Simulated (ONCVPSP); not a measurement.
# Logarithmic derivatives: promethium (Pm), ONCV

```json
{"Element": "promethium", "Generator": "ONCVPSP 4.0.1", "Type": "optimised norm-conserving Vanderbilt (ONCV)", "Functional": "LDA (Perdew-Wang 92)", "Relativity": "scalar-relativistic", "Frozen core": "[Kr] 4d10", "Valence charge": "15", "Reference configuration": "4f5 5s2 5p6 6s1 (charge +1)", "Partial waves": "5s+6s: rc 2.60 bohr, ncon 4, nbas 8, qcut 3.6 1/bohr, 2 projectors; 5p: rc 2.75 bohr, ncon 4, nbas 8, qcut 5.7 1/bohr, 2 projectors, debl 2.1 Ha; d scattering state at 0.03 Ha: rc 2.20 bohr, ncon 5, nbas 10, qcut 3.7 1/bohr, 2 projectors, debl 1.8 Ha; 4f: rc 1.05 bohr, ncon 3, nbas 7, qcut 18.3 1/bohr, 2 projectors, debl 1.1 Ha", "Local potential": "polynomial inside 0.80 bohr (lpopt 5, dvloc0 0 Ha)", "Core correction": "none"}
```

In the d channel the program set the typed energies aside and used 0.050, 1.850 Ha.

The phase is arctan(r·R′/R) of the radial function R(r), unwrapped; energies in Ha, scanned from -3 to 5 Ha. A pole is an energy at which the radial function vanishes at the test radius. The pseudo phase is shifted by a multiple of π to meet the all-electron one at the reference energy, and phase errors are pseudo minus all-electron; the curves can meet again beyond the range given. Levels narrower than the energy grid can be missing from the lists of poles.

| channel | radius (bohr) | reference energy (Ha) | poles, all-electron | poles, pseudo | unbroken range about the reference energy with phases within 0.05 rad | phase error 1 Ha above the reference energy (rad) |
| --- | --- | --- | --- | --- | --- | --- |
| s | 2.64 | -0.31 | -1.68, 1.96 | -1.68, 1.63, 3.12 | below 1.7 | -0.008 |
| p | 2.78 | -1.06 | -0.91, 2.25 | -0.91, 2.24 | below 3.7 | -0.001 |
| d | 2.23 | 0.05 | 1.00 | 1.00, 3.55 | below 2.9 | -0.000 |
| f | 1.06 | -0.31 | 1.70 | 1.70 | the whole range | -0.000 |

Note: ghosts flagged at negative energy: s at -350.0 eV, p at -126.9 eV; GHOST(+) flagged for d at 97.0 eV. A true bound ghost makes a file unfit for plane-wave use.

Phases in the p channel:

```
E (Ha)  all-electron  pseudo
 -2.98         1.368   1.368
 -2.76         1.354   1.354
 -2.54         1.337   1.337
 -2.32         1.315   1.315
 -2.10         1.285   1.285
 -1.88         1.239   1.239
 -1.66         1.157   1.157
 -1.44         0.947   0.947
 -1.22        -0.287  -0.287
 -1.00        -1.455  -1.455
 -0.78        -1.676  -1.676
 -0.56        -1.795  -1.796
 -0.34        -1.913  -1.913
 -0.12        -2.083  -2.083
  0.10        -2.415  -2.416
  0.32        -3.141  -3.142
  0.54        -3.906  -3.907
  0.76        -4.261  -4.261
  0.98        -4.427  -4.427
  1.20        -4.521  -4.521
  1.42        -4.583  -4.583
  1.64        -4.628  -4.628
  1.86        -4.663  -4.663
  2.08        -4.692  -4.693
  2.30        -4.719  -4.720
  2.52        -4.745  -4.746
  2.74        -4.771  -4.774
  2.96        -4.800  -4.805
  3.18        -4.835  -4.844
  3.40        -4.881  -4.899
  3.62        -4.949  -4.989
  3.84        -5.071  -5.183
  4.06        -5.352  -5.803
  4.28        -6.198  -7.025
  4.50        -7.145  -7.464
  4.72        -7.468  -7.616
  4.94        -7.600  -7.691
```

The ONCVPSP run behind this took 8 s (wall time) on one thread (processor not recorded).
